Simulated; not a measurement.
Removal energies from the dubnium ion Db23+, [Hg] 5f(5/2: 2, 7/2: 0), by Delta-SCF beside the eigenvalue of the level emptied. Calculated with a radial shooting solver on a logarithmic mesh with Libxc functionals: Dirac Kohn-Sham, BLYP, spin-unpolarised, spherical densities, finite nucleus; Fermi nuclear charge, rms radius of each element as measured or else 0.836 A^(1/3) + 0.57 fm. Sub-shells are occupied by j as written (lower j first in brackets).

| removed from | final configuration | Delta-SCF (eV) | -eigenvalue (eV) |
|---|---|---|---|
| 5f5/2 | [Hg] 5f(5/2: 1, 7/2: 0) | 544.63 | 528.49 |
| 6s1/2 | [Xe] 4f14 5d10 5f(5/2: 2, 7/2: 0) 6s1 | 553.72 | 541.34 |
| 5d5/2 | [Xe] 4f14 5d(3/2: 4, 5/2: 5) 5f(5/2: 2, 7/2: 0) 6s2 | 710.77 | 693.45 |
| 5d3/2 | [Xe] 4f14 5d(3/2: 3, 5/2: 6) 5f(5/2: 2, 7/2: 0) 6s2 | 734.58 | 716.81 |

Cost: 5 timed runs behind this took 0.23 s of wall time each, on one thread (processor not recorded).
